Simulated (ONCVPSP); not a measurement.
# protactinium (Pa), ONCV: configuration errors across variants

protactinium, optimised norm-conserving Vanderbilt (ONCV), made with ONCVPSP 4.0.1 (PW91, non-relativistic). Core [Rn], reference 5f2 6d1 7s2. Waves: 7s: rc 4.00 bohr, ncon 5, nbas 10, qcut 1.5 1/bohr, 3 projectors, debl 1.9 Ha; p scattering state at 0.27 Ha: rc 4.20 bohr, ncon 4, nbas 8, qcut 2 1/bohr, 2 projectors, debl 2.4 Ha; 6d: rc 2.75 bohr, ncon 3, nbas 7, qcut 3.8 1/bohr, 2 projectors, debl 1.3 Ha; 5f: rc 1.45 bohr, ncon 4, nbas 8, qcut 9.9 1/bohr, 2 projectors, debl 1.6 Ha. Local part: polynomial inside 1.05 bohr (lpopt 3, dvloc0 0 Ha). Core correction: none.

In the p channel the program set the typed energies aside and used 0.050, 2.450 Ha.

All-electron excitation energies from the reference (eV): (1) 5f2 6d1 7s1 5.581; (2) 5f2 6d1 7s0 15.757; (3) 5f2 6d0 7s0 34.708.

A true bound ghost makes a file unfit for plane-wave use even where its test errors are small: the radial tests pick states by their node count and pass the ghost by.

Errors AE − PS in meV (a dash: test not solved or not reliable):

```csv
change,(1),(2),(3),bound ghosts,GHOST(+) flags above zero
base,-4.8,+150,+634,"s, p","s, d"
d: rc 2,-4.8,+150,+642,"s, p","s, d"
d: rc 2.54,-4.8,+150,+637,"s, p","s, d"
d: rc 2.92,-4.8,+149,+634,"s, p","s, d"
d: rc 3.34,-4.9,+150,+637,"s, p","s, d"
d: rc 3.68,-4.8,+150,+645,"s, p","s, d"
d: rc 3.98,-4.7,+149,+659,"s, p","s, d"
```

**Question.** Give the same row for: d: rc 2.18.

**Answer.** -4.8, +150, +642; bound ghosts: s, p; GHOST(+) flags above zero: s, d.

Run times: 8 timed runs behind this took 11 to 13 s of wall time each (median 12 s), on one thread (processor not recorded).
